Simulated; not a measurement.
C₂₄H₁₂, SMILES c1ccc2c3c(c2c1)c1c(c2c4ccccc4c23)c2c1cccc2. Atoms are numbered in the order given.

```xyz
36

C      2.8035    -4.2861     0.0000
C      1.5377    -4.8852     0.0000
C      0.3485    -4.1227     0.0000
C      0.5097    -2.7489     0.0000
C      1.8029    -2.1368     0.0000
C      2.9676    -2.8829     0.0000
C      1.1947    -0.7748     0.0000
C      1.3046     0.5707     0.0000
C      2.1258     1.8159     0.0000
C      3.3961     2.3631     0.0000
C      3.4619     3.7743     0.0000
C      2.3102     4.5709     0.0000
C      1.0129     4.0115     0.0000
C      0.9490     2.6298     0.0000
C      0.0737     1.4221     0.0000
C     -1.1465     0.8445     0.0000
C     -2.6355     0.9330     0.0000
C     -3.7446     1.7595     0.0000
C     -4.9996     1.1109     0.0000
C     -5.1136    -0.2848     0.0000
C     -3.9805    -1.1285     0.0000
C     -2.7520    -0.4930     0.0000
C     -1.2684    -0.6472     0.0000
C     -0.1581    -1.4152     0.0000
H      3.6896    -4.9255     0.0000
H      1.4705    -5.9759     0.0000
H     -0.6301    -4.6068     0.0000
H      3.9623    -2.4330     0.0000
H      4.3046     1.7577     0.0000
H      4.4401     4.2614     0.0000
H      2.4208     5.6581     0.0000
H      0.1259     4.6480     0.0000
H     -3.6745     2.8491     0.0000
H     -5.9105     1.7145     0.0000
H     -6.1104    -0.7326     0.0000
H     -4.0882    -2.2150     0.0000
```

The structure is a stationary point at B3LYP-D3(BJ)/def2-SVP.

Two levels are set side by side: PBE-D3(BJ)/def2-SVP and B3LYP-D3(BJ)/def2-SVP. Each level has its own optimised geometry; the coordinates shown are those of the second. Differences are taken from unrounded values. The mean bond length covers all bonds, including the shorter C–H bonds, which are not listed.

```
quantity              B3LYP-D3(BJ)  PBE-D3(BJ)  PBE-D3(BJ) minus B3LYP-D3(BJ)
--------------------  ------------  ----------  -----------------------------
mean bond length (Å)         1.330       1.336                          0.006
bond C1–C2 (Å)               1.400       1.408                          0.008
bond C1–C6 (Å)               1.413       1.417                          0.005
bond C2–C3 (Å)               1.413       1.417                          0.005
bond C3–C4 (Å)               1.383       1.391                          0.008
bond C4–C5 (Å)               1.431       1.438                          0.007
bond C4–C24 (Å)              1.492       1.489                         -0.003
bond C5–C6 (Å)               1.383       1.391                          0.008
bond C5–C7 (Å)               1.492       1.489                         -0.003
bond C7–C8 (Å)               1.350       1.361                          0.011
bond C7–C24 (Å)              1.497       1.497                          0.000
bond C8–C9 (Å)               1.492       1.489                         -0.003
bond C8–C15 (Å)              1.497       1.497                          0.000
bond C9–C10 (Å)              1.383       1.391                          0.008
bond C9–C14 (Å)              1.431       1.438                          0.007
bond C10–C11 (Å)             1.413       1.417                          0.005
bond C11–C12 (Å)             1.400       1.408                          0.008
```

B3LYP contains exact exchange and PBE has none. B3LYP gives the shorter bonds within the outer rings and for C7–C8, but slightly longer ones between the outer rings and the central ring (such as C4–C24): its bond lengths alternate more, while PBE evens them out. Differences between two approximate levels are no errors against the true value.
